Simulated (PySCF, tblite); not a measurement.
Isomers of C4H12SSi2, one GFN2-xTB conformer each. Single-point energies are computed at PBE0/pcSseg-1 (PySCF, gas phase, no added dispersion term), electronic only.

```tsv
SMILES	GFN2-xTB relative energy (kJ/mol)
[SiH3]C1([SiH3])CCSC1	69.6
CC/C=C\[SiH2]S[SiH3]	0.0
C=C(SC)[Si@H](C)[SiH3]	230.1
CS[Si]1(C)C[SiH2]C1	139.6
```

Conformers: `[SiH3:1][C:2]1([SiH3:3])[CH2:4][CH2:5][S:6][CH2:7]1` with Si1–C2–C4–C5 68°, C2–C4–C5–S6 33°, C4–C5–S6–C7 -7°, C5–S6–C7–C2 -22°; `[CH3:1][CH2:2]/[CH:3]=[CH:4]\[SiH2:5][S:6][SiH3:7]` with C1–C2–C3–C4 -109°, C3–C4–Si5–S6 177°, C4–Si5–S6–Si7 66°; `[CH2:1]=[C:2]([S:3][CH3:4])[Si@H:5]([CH3:6])[SiH3:7]` with C1–C2–S3–C4 3°, C1–C2–Si5–C6 14°; `[CH3:1][S:2][Si:3]1([CH3:4])[CH2:5][SiH2:6][CH2:7]1` with C1–S2–Si3–C4 179°.

What does PBE0/pcSseg-1 give for the same structures?

| SMILES | PBE0/pcSseg-1 E (Eh) | PBE0/pcSseg-1 (kJ/mol) | GFN2-xTB (kJ/mol) | point group |
| --- | --- | --- | --- | --- |
| CS[Si]1(C)C[SiH2]C1 | -1136.23463 | 0.0 | 139.6 | Cs |
| CC/C=C\[SiH2]S[SiH3] | -1136.20552 | 76.4 | 0.0 | C1 |
| [SiH3]C1([SiH3])CCSC1 | -1136.16878 | 172.9 | 69.6 | C1 |
| C=C(SC)[Si@H](C)[SiH3] | -1136.16315 | 187.7 | 230.1 | C1 |

GFN2-xTB puts CC/C=C\[SiH2]S[SiH3] lowest instead; measured from each level's own lowest isomer, the values differ by up to 139.6 kJ/mol (CS[Si]1(C)C[SiH2]C1: 139.6 against 0.0). As drawn, the lowest has a four-membered ring, which the highest lacks; the highest has an Si–Si bond and a C=C bond outside aromatic rings, which the lowest lacks.

Which frontier levels, dipoles and rotational constants go with these structures?

```tsv
SMILES	HOMO (eV, PBE0/pcSseg-1)	LUMO (eV)	dipole (D)	A, B, C (MHz)
CS[Si]1(C)C[SiH2]C1	-6.62	0.36	1.31	1843, 1197, 882.0
CC/C=C\[SiH2]S[SiH3]	-7.17	-0.59	2.68	3662, 554.5, 513.9
[SiH3]C1([SiH3])CCSC1	-6.30	0.19	1.57	2096, 1116, 969.9
C=C(SC)[Si@H](C)[SiH3]	-6.30	-0.24	1.68	2006, 879.2, 692.5
```

What happens when harmonic zero-point energies from GFN2-xTB frequencies are added?

```csv
SMILES,ZPE (kJ/mol),electronic (kJ/mol),with ZPE (kJ/mol)
CS[Si]1(C)C[SiH2]C1,381.5,0.0,0.0
CC/C=C\[SiH2]S[SiH3],368.8,76.4,63.7
[SiH3]C1([SiH3])CCSC1,365.6,172.9,157.0
C=C(SC)[Si@H](C)[SiH3],363.5,187.7,169.6
```

The zero-point energies span 18.0 kJ/mol. The order is unchanged.

Wall times with 19 atoms in the input: PBE0/pcSseg-1 NMR shielding in PySCF (4 runs), 37 s to 2 min each. They ran on one thread of various Arm Neoverse and Intel Xeon processors. Each time covers all that its run computed. The hosts were shared, so the times are rough.
